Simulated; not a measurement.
Species: C2H7AlO, charge 0, multiplicity 1. 
Structure (B3LYP-D3(BJ)/def2-TZVP minimum search):
SMILES: [CH3][Al]([CH3])[OH]
```xyz
11

C      1.7789    -0.7420     0.1083
Al    -0.0081     0.0485    -0.0045
C     -1.6499    -1.0012     0.0396
O     -0.2085     1.7391    -0.1494
H      1.9033    -1.2902     1.0475
H      2.5830    -0.0054     0.0479
H      1.9354    -1.4693    -0.6945
H     -2.5387    -0.3714    -0.0275
H     -1.6839    -1.7191    -0.7856
H     -1.7218    -1.5872     0.9610
H      0.5212     2.3589    -0.1823
```

Dipole moments at this geometry, in debye (magnitudes).

| level | program | dipole (D) |
|---|---|---|
| SVWN5/def2-TZVPD | unnamed code | 1.29 |
| PBE/def2-TZVPD | unnamed code | 1.23 |
| BLYP/def2-TZVPD | unnamed code | 1.23 |
| revPBE/def2-TZVPD | unnamed code | 1.22 |
| r2SCAN/def2-TZVPD | unnamed code | 1.26 |
| B97M-V/def2-TZVPD | unnamed code | 1.23 |
| B3LYP/def2-TZVPD | unnamed code | 1.29 |
| BHLYP/def2-TZVPD | unnamed code | 1.35 |
| r2SCAN0/def2-TZVPD | unnamed code | 1.31 |
| HSE06/def2-TZVPD | unnamed code | 1.30 |
| CAM-B3LYP/def2-TZVPD | unnamed code | 1.33 |
| wB97X-V/def2-TZVPD | unnamed code | (withheld) |
| CCSD(T)/aug-cc-pV(D+d)Z | unnamed code | (withheld) |

**Question.** What belongs in the gaps?

**Answer.** 
- wB97X-V/def2-TZVPD, dipole (D): 1.32
- CCSD(T)/aug-cc-pV(D+d)Z, dipole (D): 1.26
